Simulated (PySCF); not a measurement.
**Finite-field polarisability of N²⁺ (nitrogen, charge +2)**

[He] 2s2 2p1, 2P determinant. Calculation: PySCF 2.14, in dyall-av3z (15s9p3d2f, 71 functions); the non-relativistic Hamiltonian (point nucleus). Frozen: 1s2. Energy changes in a uniform field (μhartree):

```tsv
axis	F (au)	HF	MP2	CCSD	CCSD(T)
x	0.0084	-99.643	-91.018	-88.394	-88.337
x	0.0168	-398.542	-364.148	-353.602	-353.371
y	0.009	-100.931	-95.147	-91.521	-91.472
y	0.018	-403.688	-380.579	-366.082	-365.887
```

By symmetry the remaining axis equals x.

Q: Derive α along x at CCSD(T) from the two fields.

A: With ΔE = −αF²/2 − γF⁴/24, α = −(16 ΔE(F) − ΔE(2F))/(6F²) = 2.504 bohr³.

Q: And the mean polarisability at each level?

A: The components xx, yy, zz at CCSD(T) are 2.504, 2.259, 2.504, the third axis being equal by symmetry to one of the two computed. Means: HF 2.714, MP2 2.503, CCSD 2.424, CCSD(T) 2.422 bohr³.
